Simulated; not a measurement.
Input (wB97X/def2-TZVPD):

Input:
```yaml
crystal:
  periodic: [false, false, false]
  atoms:
    - {symbol: La, position_ang: [-0.04099896, 0.07777298, 0.19243406]}
    - {symbol: F, position_ang: [-1.71585733, -1.26542807, -0.34519080]}
    - {symbol: F, position_ang: [0.10086369, 1.79595987, -1.19540200]}
    - {symbol: F, position_ang: [1.87465371, -1.02309400, 0.32184375]}
basis:
  gaussian:
    orbitals: def2-TZVPD
hamiltonian:
  xc: {name: wB97X}
```

Output:

```
WARN dft: RAYON_NUM_THREADS=1 ignored (pool sized by the plan → 1); use --threads N
Functional definition: wB97X
integrals: 0.11 GiB planned
945 factors; their error is unknown
integrals: 0.14 GiB planned
263 factors; integrals over basis functions are off by at most 2.9e-5 eV
mean field: 0.86 GiB planned
mean field evaluation 1: about -9009.4914 eV, gradient 7.6e1 eV
mean field evaluation 2: about -8997.9395 eV, gradient 1.2e2 eV
mean field evaluation 4: about -9018.7730 eV, gradient 1.5e0 eV
mean field evaluation 8: about -9018.7693 eV, gradient 4.8e-2 eV
mean field evaluation 16: about -9018.7915 eV, gradient 2.5e-5 eV
mean field -9018.79147442 eV, -331.4344735287 hartree, gradient 2.5e-5 eV, S^2 0.000000; 0 other end points of the search recorded, 0 dependent functions left out
reference -9018.79142381 eV, -331.4344716687 hartree; 19, 19 occupied and 144, 144 virtual orbitals, 945 factors
Total energy: -9018.79142381 eV, -331.4344716687 hartree
```
